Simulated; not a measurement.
Cn I, 112 electrons, occupied as [Rn] 5f14 6d10 7s2 (a chosen configuration; the ground configuration is not known).

Calculated with a radial shooting solver on a logarithmic mesh with Libxc functionals: Dirac Kohn-Sham, HCTH/407, spin-unpolarised, spherical densities, finite nucleus; Fermi nuclear charge, rms radius 6.07 fm (estimated from 0.836 A^(1/3) + 0.57 fm).

Energy parts (hartree):
total: -47376.1863
kinetic: 67578.1745
electron-nucleus: -131161.2001
Hartree: 16930.8364
exchange-correlation: -723.9971

Orbitals (lengths in bohr, moments of r in powers of bohr; r(max) is where P^2 peaks):
orbital  occ.  eigenvalue (hartree)       <r>    r(max)
1s1/2       2             -7029.608  0.009830  0.005284
2s1/2       2             -1428.591   0.04028   0.03465
2p1/2       2             -1393.584   0.03122   0.02256
2p3/2       4             -995.3552   0.04460   0.03457
3s1/2       2             -382.5783    0.1068   0.09980
3p1/2       2             -365.0193   0.09860   0.09064
3p3/2       4             -268.7592    0.1224    0.1139
3d3/2       4             -240.7538    0.1043   0.08605
3d5/2       6             -224.2741    0.1108   0.09174
4s1/2       2             -109.0459    0.2292    0.2211
4p1/2       2             -100.3736    0.2244    0.2151
4p3/2       4             -72.94124    0.2680    0.2577
4d3/2       4             -59.32618    0.2593    0.2436
4d5/2       6             -54.88707    0.2708    0.2546
4f5/2       6             -36.99520    0.2500    0.2079
4f7/2       8             -35.68817    0.2554    0.2125
5s1/2       2             -28.11369    0.4535    0.4403
5p1/2       2             -24.21942    0.4604    0.4439
5p3/2       4             -16.36083    0.5461    0.5241
5d3/2       4             -10.65635    0.5773    0.5415
5d5/2       6              -9.54177    0.6030    0.5640
5f5/2       6              -2.81578    0.7005    0.6068
5f7/2       8              -2.58142    0.7174    0.6192
6s1/2       2              -4.97559    0.9289    0.8736
6p1/2       2              -3.57256    0.9914    0.9165
6p3/2       4              -1.94835     1.229     1.112
6d3/2       4              -0.38494     1.653     1.341
6d5/2       6              -0.26569     1.811     1.429
7s1/2       2              -0.34544     2.458     2.066

The highest occupied level is 6d5/2 at -7.230 eV. The density falls to 0.001 e/bohr^3 at r = 4.31 bohr.

Time and hardware: the run behind this took 0.21 s of wall time on one thread (processor not recorded).
